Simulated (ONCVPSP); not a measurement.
# chlorine: ONCV pseudisation with PBE, scalar-relativistic reference atom.

Input for ONCVPSP 4.0.1:

```
# ATOM AND REFERENCE CONFIGURATION
# atsym  z   nc   nv     iexc    psfile
  Cl 17.00    3    2        4      upf
#
#   n    l    f
    1    0    2.00
    2    0    2.00
    2    1    6.00
    3    0    2.00
    3    1    5.00
#
# PSEUDOPOTENTIAL AND OPTIMIZATION
# lmax
    1
#
#   l,   rc,      ep,       ncon, nbas, qcut
    0    1.05    0.00    3    8    6.40
    1    1.10    0.00    4    8    8.50
#
# LOCAL POTENTIAL
# lloc, lpopt,  rc(5),   dvloc0
    4    5    1.00    0.00
#
# VANDERBILT-KLEINMAN-BYLANDER PROJECTORs
# l, nproj, debl
    0    2    3.30
    1    2    2.30
#
# MODEL CORE CHARGE
# icmod, fcfact, rcfact
    3    3.50    1.30
#
# LOG DERIVATIVE ANALYSIS
# epsh1, epsh2, depsh
   -2.00    5.00    0.02
#
# OUTPUT GRID
# rlmax, drl
    6.00    0.01
#
# TEST CONFIGURATIONS
# ncnf
    4
# nvcnf
#   n    l    f
    2
    3    0    2.00
    3    1    4.00
#
    2
    3    0    2.00
    3    1    3.00
#
    2
    3    0    2.00
    3    1    2.00
#
    2
    3    0    2.00
    3    1    4.50
#
```

Command:

```bash
oncvpsp.x < Cl.dat > Cl.out
```

Resulting log (shortened: citation, most of the input echo, consistency checks and plot data are left out):

```
ONCVPSP  (Optimized Norm-Conservinng Vanderbilt PSeudopotential)
scalar-relativistic version 4.0.1

#   n    l    f        energy (Ha)
    1    0    2.00    -1.0110868E+02
    2    0    2.00    -9.2864454E+00
    2    1    6.00    -7.0422518E+00
    3    0    2.00    -7.6041725E-01
    3    1    5.00    -3.1586689E-01

Reference configufation results
  iterations    23
  all-electron total energy (Ha)   -4.61433302D+02

Begin loop to  construct optimized pseudo wave functions
and semi-local pseudopoentials for all angular momenta

   Wellstate for l =  0  n =  5
     eigenvalue =   2.5396
     asymptotic potential =   3.0396
     half-point radius =  3.1198

Calculating optimized projector #   1

 for l=   0

    Fraction of norm inside rc  0.194371
    Optimizing pswf for qcut=   6.40 a_B^-1,  ecut=  20.48 Ha
    Residual kinetic energy error=  2.98D-04 Ha

    Energy error per electron        Cutoff
         Ha          eV             Ha
         0.01000     0.27211       11.47
         0.00100     0.02721       16.10
         0.00010     0.00272      151.54
         0.00001     0.00027      293.17

Calculating optimized projector #   2

 for l=   0

    Fraction of norm inside rc  0.061204
    Optimizing pswf for qcut=   6.40 a_B^-1,  ecut=  20.48 Ha
    Residual kinetic energy error=  4.64D-03 Ha

    Energy error per electron        Cutoff
         Ha          eV             Ha
         0.01000     0.27211       12.46
         0.00100     0.02721      131.67
         0.00010     0.00272      273.98

   Wellstate for l =  1  n =  4
     eigenvalue =   1.9841
     asymptotic potential =   2.4841
     half-point radius =  2.3412

Calculating optimized projector #   1

 for l=   1

    Fraction of norm inside rc  0.155936
    Optimizing pswf for qcut=   8.49 a_B^-1,  ecut=  36.02 Ha
    Residual kinetic energy error=  3.90D-04 Ha

    Energy error per electron        Cutoff
         Ha          eV             Ha
         0.01000     0.27211        5.41
         0.00100     0.02721       27.59
         0.00010     0.00272      134.55
         0.00001     0.00027      174.09

Calculating optimized projector #   2

 for l=   1

    Fraction of norm inside rc  0.136081
    Optimizing pswf for qcut=   8.49 a_B^-1,  ecut=  36.02 Ha
    Residual kinetic energy error=  1.50D-02 Ha

    Energy error per electron        Cutoff
         Ha          eV             Ha
         0.01000     0.27211       39.98
         0.00100     0.02721      184.45
         0.00010     0.00272      226.70
         0.00001     0.00027      297.39

Construct Vanderbilt / Kleinmman-Bylander projectors

B matrix Hermiticity error, ll=   0
   1   2   -1.9743E-04

  Orthonormal projector coefficients  2.3505E+01  4.6663E+00

B matrix Hermiticity error, ll=   1
   1   2    1.4773E-04

  Orthonormal projector coefficients -2.7264E+01  2.5459E+00

Model core correction analysis
  based on d2Exc/dn_idn_j

d2excae - all-electron derivatives

   -3.535949D-02   -2.919261D-02
   -2.919331D-02   -2.694469D-02

d2excps - pseudofunction derivatives with no core correction

   -3.721362D-02   -3.055460D-02
   -3.055569D-02   -2.788637D-02

rms 2nd derivative error    1.417363E-03

rmatch, rhocmatch    0.8246    3.0893

Teter function model core charge with specified parameters

d2excps - pseudofunction derivatives with core correction

   -3.555679D-02   -2.936823D-02
   -2.936933D-02   -2.700161D-02

rms 2nd derivative error    1.612400E-04

Pseudoatom total energy  -14.964012

Diagnostic tests using Vanderbilt-Kleinman-Bylander pseudopotentials
  1 or more projectors used as specified by nproj input data

   l    rcore       rmatch      e in        delta e   norm test  slope test

   0   1.0538560   1.0858534  -0.7604173  -0.0001344   0.9998864   1.0003418
   0   1.0538560   1.0858534   2.5395828   0.0016864   1.0000358   1.0000358

   1   1.1055163   1.1390821  -0.3158669   0.0000113   1.0000661   1.0000502
run_diag: lschvkbbe ERROR   2   2   1  60  1.98413311E+00  1.90522225E+00
   1   1.1055163   1.1390821   1.9841331  -0.0789109   0.0185978   0.0199532

 Testing for bound ghosts
   n   l    E NL Schr. Eq   E Basis Diag.   E Cutoff

   1   0       -0.760552       -0.715738    233.73

       1                       -3.513115    245.43  WARNING - GHOST(-)
   2   1       -0.315856       -0.237949    245.43

 Testing for highly-localized positive-energy ghosts
       l    <radius>/rc     E Basis Diag.   E Cutoff

       0        0.644406        7.280777    233.73  WARNING - GHOST(+)

Test configuration 0

   n   l     f        eae           eps        diff
   1   0  2.0000 -101.10868280
   2   0  2.0000   -9.28644538
   2   1  6.0000   -7.04225176
   3   0  2.0000   -0.76041725   -0.76055165   -1.34D-04
   3   1  5.0000   -0.31586689   -0.31585560    1.13D-05

    Total energies and differences
      AE_ref= -4.61433302D+02  AE_tst= -4.61433302D+02  dif=  0.00D+00
      PS_ref= -1.49640117D+01  PS_tst= -1.49640117D+01  dif=  2.31D-14
      PSP excitation error= -2.31D-14

Test configuration 1

   n   l     f        eae           eps        diff
   1   0  2.0000 -101.58997250
   2   0  2.0000   -9.75782389
   2   1  6.0000   -7.51474620
   3   0  2.0000   -1.17943899   -1.17957570   -1.37D-04
   3   1  4.0000   -0.71388463   -0.71382536    5.93D-05

    Total energies and differences
      AE_ref= -4.61433302D+02  AE_tst= -4.60923400D+02  dif=  5.10D-01
      PS_ref= -1.49640117D+01  PS_tst= -1.44540895D+01  dif=  5.10D-01
      PSP excitation error= -1.93D-05

Test configuration 2

   n   l     f        eae           eps        diff
   1   0  2.0000 -102.16287788
   2   0  2.0000  -10.31132582
   2   1  6.0000   -8.07035097
   3   0  2.0000   -1.65066312   -1.65058842    7.47D-05
   3   1  3.0000   -1.16439521   -1.16402552    3.70D-04

    Total energies and differences
      AE_ref= -4.61433302D+02  AE_tst= -4.59988241D+02  dif=  1.45D+00
      PS_ref= -1.49640117D+01  PS_tst= -1.35190388D+01  dif=  1.44D+00
      PSP excitation error=  8.88D-05

Test configuration 3

   n   l     f        eae           eps        diff
   1   0  2.0000 -102.81896836
   2   0  2.0000  -10.93703232
   2   1  6.0000   -8.69929363
   3   0  2.0000   -2.16371979   -2.16288584    8.34D-04
   3   1  2.0000   -1.65791535   -1.65658328    1.33D-03

    Total energies and differences
      AE_ref= -4.61433302D+02  AE_tst= -4.58580469D+02  dif=  2.85D+00
      PS_ref= -1.49640117D+01  PS_tst= -1.21119414D+01  dif=  2.85D+00
      PSP excitation error=  7.63D-04

Test configuration 4

   n   l     f        eae           eps        diff
   1   0  2.0000 -101.33708112
   2   0  2.0000   -9.51096942
   2   1  6.0000   -7.26722044
   3   0  2.0000   -0.96249087   -0.96263864   -1.48D-04
   3   1  4.5000   -0.50749013   -0.50747089    1.92D-05

    Total energies and differences
      AE_ref= -4.61433302D+02  AE_tst= -4.61228144D+02  dif=  2.05D-01
      PS_ref= -1.49640117D+01  PS_tst= -1.47588421D+01  dif=  2.05D-01
      PSP excitation error= -1.17D-05
```

Note: ghosts flagged at negative energy: p at -95.6 eV; GHOST(+) flagged for s at 198.1 eV. A true bound ghost makes a file unfit for plane-wave use.

The run took about 2.4 s on one core of a shared server CPU.
